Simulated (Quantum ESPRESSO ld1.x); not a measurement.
Species: Md36+. Configuration: [Kr] 4d10 4f14 5s2 5p3.

Method: Dirac Kohn-Sham, relativistic LDA (MacDonald-Vosko exchange, VWN5 correlation), spin-unpolarised, spherical densities, point nucleus; open shells fill j = l - 1/2 first; computed with ld1.x of Quantum ESPRESSO 7.5.

Energy parts (hartree):
part                     energy
total                 -35126.81
kinetic                45848.98
electron-nucleus      -90490.68
Hartree                 9923.20
exchange-correlation    -408.31

Orbitals (lengths in bohr, moments of r in powers of bohr; r(max) is where P^2 peaks; r(90%) holds 90 % of the orbital's charge):
[
 {"orbital": "1s1/2", "occ.": "2", "eigenvalue (hartree)": "-5372.9706", "r(max)": "0.006788", "r(90%)": "0.0222", "small-component weight": "1.59e-01"},
 {"orbital": "2s1/2", "occ.": "2", "eigenvalue (hartree)": "-1076.6921", "r(max)": "0.04195", "r(90%)": "0.0778", "small-component weight": "3.81e-02"},
 {"orbital": "2p1/2", "occ.": "2", "eigenvalue (hartree)": "-1042.1024", "r(max)": "0.02909", "r(90%)": "0.0669", "small-component weight": "3.82e-02"},
 {"orbital": "2p3/2", "occ.": "4", "eigenvalue (hartree)": "-819.2225", "r(max)": "0.03923", "r(90%)": "0.0821", "small-component weight": "3.10e-02"},
 {"orbital": "3s1/2", "occ.": "2", "eigenvalue (hartree)": "-311.0801", "r(max)": "0.1190", "r(90%)": "0.189", "small-component weight": "1.33e-02"},
 {"orbital": "3p1/2", "occ.": "2", "eigenvalue (hartree)": "-295.5884", "r(max)": "0.1095", "r(90%)": "0.181", "small-component weight": "1.33e-02"},
 {"orbital": "3p3/2", "occ.": "4", "eigenvalue (hartree)": "-242.6981", "r(max)": "0.1294", "r(90%)": "0.209", "small-component weight": "1.11e-02"},
 {"orbital": "3d3/2", "occ.": "4", "eigenvalue (hartree)": "-219.5543", "r(max)": "0.09855", "r(90%)": "0.186", "small-component weight": "1.10e-02"},
 {"orbital": "3d5/2", "occ.": "6", "eigenvalue (hartree)": "-209.3961", "r(max)": "0.1037", "r(90%)": "0.193", "small-component weight": "1.05e-02"},
 {"orbital": "4s1/2", "occ.": "2", "eigenvalue (hartree)": "-113.0309", "r(max)": "0.2626", "r(90%)": "0.391", "small-component weight": "5.10e-03"},
 {"orbital": "4p1/2", "occ.": "2", "eigenvalue (hartree)": "-105.8824", "r(max)": "0.2577", "r(90%)": "0.390", "small-component weight": "4.99e-03"},
 {"orbital": "4p3/2", "occ.": "4", "eigenvalue (hartree)": "-91.0979", "r(max)": "0.2944", "r(90%)": "0.442", "small-component weight": "4.17e-03"},
 {"orbital": "4d3/2", "occ.": "4", "eigenvalue (hartree)": "-80.1490", "r(max)": "0.2799", "r(90%)": "0.440", "small-component weight": "3.98e-03"},
 {"orbital": "4d5/2", "occ.": "6", "eigenvalue (hartree)": "-77.4840", "r(max)": "0.2899", "r(90%)": "0.454", "small-component weight": "3.79e-03"},
 {"orbital": "4f5/2", "occ.": "6", "eigenvalue (hartree)": "-63.0589", "r(max)": "0.2391", "r(90%)": "0.438", "small-component weight": "3.48e-03"},
 {"orbital": "4f7/2", "occ.": "8", "eigenvalue (hartree)": "-62.2890", "r(max)": "0.2433", "r(90%)": "0.444", "small-component weight": "3.40e-03"},
 {"orbital": "5s1/2", "occ.": "2", "eigenvalue (hartree)": "-54.4287", "r(max)": "0.5150", "r(90%)": "0.723", "small-component weight": "2.11e-03"},
 {"orbital": "5p1/2", "occ.": "2", "eigenvalue (hartree)": "-51.2613", "r(max)": "0.5212", "r(90%)": "0.738", "small-component weight": "2.03e-03"},
 {"orbital": "5p3/2", "occ.": "1", "eigenvalue (hartree)": "-46.3647", "r(max)": "0.5802", "r(90%)": "0.811", "small-component weight": "1.79e-03"}
]

The highest occupied level is 5p3/2 at -1261.6 eV. Summed over all electrons, <r^2> = 5.145 bohr^2, which gives a Langevin (diamagnetic) susceptibility term of -4.07 x 10^-6 cm^3/mol.

Timing: the run behind this took 0.79 s of wall time on one thread of Intel Xeon at 2.6 GHz. The host was shared with other jobs.
